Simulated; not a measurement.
Values are calculated unless marked as measured or tabulated.
All-electron atom: the curium ion Cm4+ in [Rn] 5f5.5 6d0.5 (fractional occupations, a model configuration).

Level of theory: scalar-relativistic Kohn-Sham, BLYP, spin-polarised, spherical densities, finite nucleus; open shells are filled with parallel spins first (spin-orbit coupling, left out, can overturn this in heavy ions); Fermi nuclear charge, rms radius 5.8153 fm (a radial shooting solver on a logarithmic mesh with Libxc functionals).

Energy parts (eV):
part                       energy
total                  -848932.41
kinetic                1015881.38
electron-nucleus      -2160623.33
Hartree                 309677.62
exchange-correlation    -13868.08

Orbitals (lengths in bohr, moments of r in powers of bohr; r(max) is where P^2 peaks):
[
 {"orbital": "1s up", "occ.": "1", "eigenvalue (eV)": "-128756.2", "r(max)": "0.007511"},
 {"orbital": "1s down", "occ.": "1", "eigenvalue (eV)": "-128756.2", "r(max)": "0.007511"},
 {"orbital": "2s up", "occ.": "1", "eigenvalue (eV)": "-24515.83", "r(max)": "0.04519"},
 {"orbital": "2s down", "occ.": "1", "eigenvalue (eV)": "-24515.79", "r(max)": "0.04519"},
 {"orbital": "2p up", "occ.": "3", "eigenvalue (eV)": "-20072.21", "r(max)": "0.03909"},
 {"orbital": "2p down", "occ.": "3", "eigenvalue (eV)": "-20072.18", "r(max)": "0.03909"},
 {"orbital": "3s up", "occ.": "1", "eigenvalue (eV)": "-6311.082", "r(max)": "0.1283"},
 {"orbital": "3s down", "occ.": "1", "eigenvalue (eV)": "-6310.350", "r(max)": "0.1282"},
 {"orbital": "3p up", "occ.": "3", "eigenvalue (eV)": "-5089.587", "r(max)": "0.1321"},
 {"orbital": "3p down", "occ.": "3", "eigenvalue (eV)": "-5088.817", "r(max)": "0.1321"},
 {"orbital": "3d up", "occ.": "5", "eigenvalue (eV)": "-4095.219", "r(max)": "0.1082"},
 {"orbital": "3d down", "occ.": "5", "eigenvalue (eV)": "-4094.608", "r(max)": "0.1082"},
 {"orbital": "4s up", "occ.": "1", "eigenvalue (eV)": "-1683.106", "r(max)": "0.2849"},
 {"orbital": "4s down", "occ.": "1", "eigenvalue (eV)": "-1682.624", "r(max)": "0.2849"},
 {"orbital": "4p up", "occ.": "3", "eigenvalue (eV)": "-1284.546", "r(max)": "0.3065"},
 {"orbital": "4p down", "occ.": "3", "eigenvalue (eV)": "-1284.144", "r(max)": "0.3065"},
 {"orbital": "4d up", "occ.": "5", "eigenvalue (eV)": "-906.4972", "r(max)": "0.3091"},
 {"orbital": "4d down", "occ.": "5", "eigenvalue (eV)": "-906.0481", "r(max)": "0.3092"},
 {"orbital": "4f up", "occ.": "7", "eigenvalue (eV)": "-514.7602", "r(max)": "0.2661"},
 {"orbital": "4f down", "occ.": "7", "eigenvalue (eV)": "-514.0497", "r(max)": "0.2662"},
 {"orbital": "5s up", "occ.": "1", "eigenvalue (eV)": "-418.3714", "r(max)": "0.5855"},
 {"orbital": "5s down", "occ.": "1", "eigenvalue (eV)": "-416.0269", "r(max)": "0.5846"},
 {"orbital": "5p up", "occ.": "3", "eigenvalue (eV)": "-292.4369", "r(max)": "0.6524"},
 {"orbital": "5p down", "occ.": "3", "eigenvalue (eV)": "-289.4353", "r(max)": "0.6511"},
 {"orbital": "5d up", "occ.": "5", "eigenvalue (eV)": "-165.7708", "r(max)": "0.7309"},
 {"orbital": "5d down", "occ.": "5", "eigenvalue (eV)": "-162.2424", "r(max)": "0.7287"},
 {"orbital": "5f up", "occ.": "5.5", "eigenvalue (eV)": "-49.5774", "r(max)": "0.9031"},
 {"orbital": "5f down", "occ.": "0", "eigenvalue (eV)": "-46.0486", "r(max)": "0.9019"},
 {"orbital": "6s up", "occ.": "1", "eigenvalue (eV)": "-97.6938", "r(max)": "1.218"},
 {"orbital": "6s down", "occ.": "1", "eigenvalue (eV)": "-94.5051", "r(max)": "1.222"},
 {"orbital": "6p up", "occ.": "3", "eigenvalue (eV)": "-65.4759", "r(max)": "1.443"},
 {"orbital": "6p down", "occ.": "3", "eigenvalue (eV)": "-63.0218", "r(max)": "1.454"},
 {"orbital": "6d up", "occ.": "0.5", "eigenvalue (eV)": "-35.6742", "r(max)": "1.904"},
 {"orbital": "6d down", "occ.": "0", "eigenvalue (eV)": "-34.2770", "r(max)": "1.939"}
]

The highest occupied level is 6d up at -35.674 eV. The configuration is held as typed, so some empty levels lie below it. The density falls to 0.001 e/bohr^3 at r = 3.40 bohr. Summed over all electrons, <r^2> = 47.50 bohr^2, which gives a Langevin (diamagnetic) susceptibility term of -37.6 x 10^-6 cm^3/mol. The spin density at the nucleus is -25.76 e/bohr^3 (1s 0.02, 2s -3.19, 3s -20.45, 4s 19.83, 5s -77.41, 6s 55.42).

Timing: the run behind this took 0.45 s (wall time) on one thread (processor not recorded).
